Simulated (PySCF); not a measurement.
# NMR data sheet: C₂H₉FOSi₂

```
Formula                               : C2H9FOSi2
SMILES                                : CO[C@@H](F)[SiH2][SiH3]
InChI                                 : InChI=1S/C2H9FOSi2/c1-4-2(3)6-5/h2H,6H2,1,5H3/t2-/m1/s1
Point group of the computed structure : C1
Degrees of unsaturation               : 0
Carbon signals                        : 2
Proton signals                        : 5
```

Structure with atom numbers: `[CH3:1][O:2][C@@H:3]([F:4])[SiH2:5][SiH3:6]` (H(Xn): hydrogen on atom n). Ha(Si5) is pro-R; Hb(Si5) is pro-S.

How the numbers were obtained: shielding tensors at PBE0/pcSseg-1 (GIAO), coordinates at the GFN2-xTB level, in PySCF 2.14.0 with density-fitted response routines (no solvent, non-relativistic Hamiltonian, one averaged value for each set of equivalent atoms, one computed conformer).

References, each an isolated molecule treated in the same way: $^{1}$H (σ = 31.72 ppm), $^{13}$C (σ = 186.93 ppm), $^{29}$Si (σ = 349.16 ppm) vs TMS; $^{19}$F (σ = 170.95 ppm) vs CFCl3; H2O for $^{17}$O (σ = 336.08 ppm).

```tsv
carbon	δC, type	δH (multiplicity)	HMBC from (2–3 bonds)	span of the C tensor (ppm)
C1	59.4, CH3	3.76 (s)	H(C3)	97
C3	118.3, CH	5.82 (m)	Ha(Si5), Hb(Si5), H(C1), H(Si6)	49
```

Other nuclei:
```
  atoms    nucleus                            environment  δ (ppm)  σ (ppm)
Ha(Si5)    $^{1}$H  hydrogen on a silicon bonded to C, Si     3.93    27.79
Hb(Si5)    $^{1}$H  hydrogen on a silicon bonded to C, Si     3.88    27.84
 H(Si6)    $^{1}$H     hydrogen on a silicon bonded to Si     3.52    28.20
     F4   $^{19}$F              fluorine on an sp3 carbon   -170.6    341.5
    Si5  $^{29}$Si           silicon bonded to C, Si, 2 H    -70.8    420.0
    Si6  $^{29}$Si              silicon bonded to Si, 3 H   -120.2    469.3
     O2   $^{17}$O                           ether oxygen     87.1    249.0
```

- Carbon types of the structure: 1 × CH, 1 × CH3, leaving 5 H on heteroatoms.
- δC 118.3: sp3 CH bonded to F and O and Si; 2 electronegative neighbours deshield it.
- δC 59.4: methyl carbon bonded to O; deshielded by the electronegative neighbour.
- δH 5.82: hydrogen on an sp3 CH bonded to F and O and Si; its carbon carries F and O, hence the downfield position.
- δH 3.93, 3.88: hydrogen on a silicon bonded to C, Si.
- δH 3.76: hydrogen on a methyl carbon bonded to O; its carbon carries O, hence the downfield position.

Splittings by $^{19}$F in the carbon and heteronuclear signals aren't shown, as no couplings were computed. Shifts are as computed. Against solution values, carbons near 30 ppm lie about +3 ppm off and those near 130 ppm about +5 ppm. Of 1211 compounds with measured shifts, 218 miss one by over three times the rms of a fit or turn the order of signals round; such compounds aren't used in these exercises. Unscaled 19F shifts against computed CFCl3 carry errors that often reach 10 to 50 ppm. Experimental scales use liquid or dissolved standards, which lie at an offset from isolated H2O (liquid H2O: subtract about 36 ppm). No couplings were computed; multiplicities are counted from neighbouring protons, with m where these are inequivalent, close in shift, in a saturated or five-membered ring or joined by F or P, and br s for small geminal =CH2 splittings.

Time and hardware: the PBE0/pcSseg-1 NMR shielding run behind this (15 atoms in its input) took 34 s of wall time on one thread of Arm Neoverse N1, with a peak memory of 0.74 GiB. The host was shared, so the time is rough.
